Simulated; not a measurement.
Basis sets compared for MgMe(iPr) (C₄H₁₀Mg). Charge 0, multiplicity 1. Geometry PBE-D4/def2-SVP. The program on 4 threads of Arm Neoverse N1 on a shared host; times are rough, and most runs start from earlier orbitals.

Cartesian coordinates in Å:
```
C 1.1613 -1.8285 -2.4988
C -0.7247 0.3075 0.6624
C -0.7961 1.8150 0.3682
C -0.0580 0.0414 2.0220
Mg 0.2139 -0.7801 -0.9309
H 1.2676 -2.9116 -2.2710
H 2.1833 -1.4413 -2.7042
H 0.5921 -1.7545 -3.4511
H -1.7714 -0.0759 0.7184
H -1.3509 2.0463 -0.5668
H 0.2136 2.2724 0.2657
H -1.3047 2.3787 1.1888
H -0.5623 0.5957 2.8516
H -0.0696 -1.0333 2.3050
H 1.0059 0.3685 2.0405
```

Another isomer (singlet) lies 0.14 eV lower at PBE0-D4/def2-TZVP; other spin states weren't run for this one.

Binding counts from free atoms (C triplet, Mg singlet, H doublet) in the same basis, without a counterpoise term.

```
           level  functions  energy (Eh)  HOMO (eV)  LUMO (eV)  binding per atom (eV)  wall time
 PBE-D4/def2-SVP        124    -357.9588      -4.72      -1.07                   3.80      1.9 s
PBE0-D4/def2-SVP        124    -358.0115      -5.86      -0.44                   3.77      2.3 s
```

Q: Estimate the rows for PBE-D4/def2-TZVP (with forces), PBE0-D4/def2-TZVP.

A: 
```tsv
level	functions	energy (Eh)	HOMO (eV)	LUMO (eV)	binding per atom (eV)	wall time
PBE-D4/def2-TZVP (with forces)	216	-358.2027	-4.77	-1.25	3.77	3.8 s
PBE0-D4/def2-TZVP	216	-358.2497	-5.87	-0.60	3.73	4.9 s
```
